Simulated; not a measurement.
V I, 23 electrons, occupied as [Ar] 3d3 4s2 (the NIST ground configuration).

All-electron calculation, Dirac Kohn-Sham, LDA (Slater exchange, Perdew-Wang correlation), spin-unpolarised, spherical densities, finite nucleus; open shells are shared between the two j in proportion to 2j + 1; Fermi nuclear charge, rms radius 3.6002 fm. Program: a radial shooting solver on a logarithmic mesh with Libxc functionals.

Energy parts (Ry):
total: -1894.14140
kinetic: 1913.44496
electron-nucleus: -4515.31138
Hartree: 794.01895
exchange-correlation: -86.29393

Orbitals (lengths in bohr, moments of r in powers of bohr):
orbital  occ.  eigenvalue (Ry)       <r^4>  small-component weight
1s1/2       2        -393.2294  0.00009131                6.78e-03
2s1/2       2        -44.16761     0.02240                1.19e-03
2p1/2       2        -37.29406     0.01731                1.18e-03
2p3/2       4        -36.77366     0.01792                1.17e-03
3s1/2       2         -5.13162       1.776                2.53e-04
3p1/2       2         -3.27160       2.595                2.19e-04
3p3/2       4         -3.20983       2.687                2.16e-04
3d3/2     1.2         -0.39852       23.60                1.20e-04
3d5/2     1.8         -0.39365       24.09                1.20e-04
4s1/2       2         -0.35616       275.4                2.54e-05

The highest occupied level is 4s1/2 at -4.846 eV. For comparison, the ionisation energy in NIST's Atomic Spectra Database is 6.746 eV (measured). In exact Kohn-Sham theory the highest level is minus the ionisation energy, but local and semilocal functionals leave it too shallow, through self-interaction and a potential that decays too fast; potentials with the right tail come closer. The density falls to 0.001 e/bohr^3 at r = 4.72 bohr. The electron density at the nucleus is 9828 e/bohr^3. Summed over all electrons, <r^2> = 44.29 bohr^2, which gives a Langevin (diamagnetic) susceptibility term of -35.1 x 10^-6 cm^3/mol.

Beside tabulated values, note that spin-unpolarised runs miss the spin-polarisation part of the exchange energy of open shells.

The run behind this took 0.07 s (wall time) on one thread of Arm Neoverse V2. The host was shared with other jobs.
